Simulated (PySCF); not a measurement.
Changes within a family of molecules, several properties at once.

PySCF, CAM-B3LYP/def2-SVPD, density fitting, gas phase; each molecule at its own PBE0-D3(BJ)/def2-SVP geometry, one conformer. Singlet excitations by full TDDFT with frozen cores, triplets by Tamm–Dancoff TDDFT and ionisation energies by ΔSCF, from the lowest of the holes tried. 

Torsions of the conformers computed, which needn't be the lowest (atom-mapped SMILES):
- `[F:1][CH2:2][c:3]1[cH:4][n:5][cH:6][n:7]1[SiH3:8]`: F1–C2–C3–C4 132°
- `[O:1]=[S:2](=[O:3])([OH:4])[c:5]1[cH:6][n:7][cH:8][n:9]1[SiH3:10]`: O1–S2–C5–C6 151°, H–O4–S2–O1 -160°
- `[CH3:1][S:2][c:3]1[cH:4][n:5][cH:6][n:7]1[SiH3:8]`: C1–S2–C3–C4 -2°
- `[CH2:1]=[CH:2][CH2:3][c:4]1[cH:5][n:6][cH:7][n:8]1[SiH3:9]`: C1–C2–C3–C4 125°, C2–C3–C4–C5 119°
- `[O:1]=[CH:2][O:3][c:4]1[cH:5][n:6][cH:7][n:8]1[SiH3:9]`: O1–C2–O3–C4 -4°, C2–O3–C4–C5 -166°
- `[CH3:1][S:2](=[O:3])(=[O:4])[c:5]1[cH:6][n:7][cH:8][n:9]1[SiH3:10]`: C1–S2–C5–C6 83°
- `[SiH3:1][O:2][c:3]1[cH:4][n:5][cH:6][n:7]1[SiH3:8]`: Si1–O2–C3–C4 -1°
- `[CH3:1][S@@:2](=[O:3])[c:4]1[cH:5][n:6][cH:7][n:8]1[SiH3:9]`: C1–S2–C4–C5 86°
- `[CH3:1][O:2][C:3](=[O:4])[c:5]1[cH:6][n:7][cH:8][n:9]1[SiH3:10]`: C1–O2–C3–O4 0°, O2–C3–C5–C6 0°

Reference: `Fc1cncn1[SiH3]`, with HOMO energy -8.08 eV, LUMO energy 0.75 eV, lowest singlet excitation 6.05 eV, lowest triplet excitation 4.38 eV, mean polarisability 72.4 au, dipole moment 3.18 D and vertical ionisation energy 8.91 eV.

Changes against it:

```csv
molecule,Δ HOMO energy (eV),Δ LUMO energy (eV),Δ lowest singlet excitation (eV),Δ lowest triplet excitation (eV),Δ mean polarisability (au),Δ dipole moment (D),Δ vertical ionisation energy (eV)
C=CCc1cncn1[SiH3],+0.28,-0.06,-0.19,-0.12,+35.6,+0.49,-0.50
O=COc1cncn1[SiH3],+0.05,-0.87,-0.84,-0.41,+19.0,-0.22,-0.20
CS(=O)(=O)c1cncn1[SiH3],-0.85,-0.65,+0.01,-0.22,+37.4,+0.86,+0.60
[SiH3]Oc1cncn1[SiH3],+0.58,-0.10,-0.66,-0.09,+29.8,+0.14,-0.75
C[S@@](=O)c1cncn1[SiH3],-0.28,-0.43,-0.48,-0.20,+35.7,+0.48,+0.06
COC(=O)c1cncn1[SiH3],-0.37,-0.97,-0.66,-0.71,+33.1,-0.91,+0.17
```

Rows whose labels were lost:

| row | Δ HOMO energy (eV) | Δ LUMO energy (eV) | Δ lowest singlet excitation (eV) | Δ lowest triplet excitation (eV) | Δ mean polarisability (au) | Δ dipole moment (D) | Δ vertical ionisation energy (eV) |
| --- | --- | --- | --- | --- | --- | --- | --- |
| P | -0.97 | -0.86 | -0.05 | -0.28 | +28.8 | -0.01 | +0.76 |
| Q | +0.92 | -0.06 | -1.32 | -0.33 | +33.9 | -0.59 | -1.09 |
| R | -0.12 | -0.01 | +0.05 | -0.16 | +12.6 | -0.66 | -0.01 |

Problem. Which row belongs to which of `FCc1cncn1[SiH3]`, `O=S(=O)(O)c1cncn1[SiH3]` and `CSc1cncn1[SiH3]`?

Solution. P = `O=S(=O)(O)c1cncn1[SiH3]`, Q = `CSc1cncn1[SiH3]` and R = `FCc1cncn1[SiH3]`. P and Q are told apart most clearly by the HOMO energy (-0.97 against +0.92 eV); P and R are told apart most clearly by the mean polarisability (+28.8 against +12.6 au); Q and R are told apart most clearly by the mean polarisability (+33.9 against +12.6 au).

Problem. Which row has the smallest HOMO–LUMO gap and which the largest, and does the HOMO or the LUMO shift more there?

Solution. Smallest, counted from the reference: Q, -0.98 eV (HOMO +0.92, LUMO -0.06), the larger shift being that of the HOMO. Largest: `CS(=O)(=O)c1cncn1[SiH3]`, +0.20 eV (HOMO -0.85, LUMO -0.65), the larger shift being that of the HOMO.

Problem. Fit a straight line for the change of the lowest triplet excitation against that of the LUMO energy over the labelled rows, and test it on P, Q and R.

Solution. Over the 6 labelled rows the slope is 0.532 eV/eV, the intercept -0.02 eV, r = 0.87 and the standard error 0.13 eV. P: predicted -0.48, computed -0.28 eV; Q: predicted -0.05, computed -0.33 eV; R: predicted -0.02, computed -0.16 eV. The mean miss is 0.2 eV, against 0.061 eV for guessing the labelled rows' mean: the line is of no use for them.

Time and hardware: 10 timed runs behind this (TDDFT CAM-B3LYP/def2-SVPD; inputs of 12 to 19 atoms) needed 65 s to 9.4 min of wall time each (median 4.4 min), on one thread of various Arm Neoverse and Intel Xeon processors. The hosts were shared, so the times are rough.
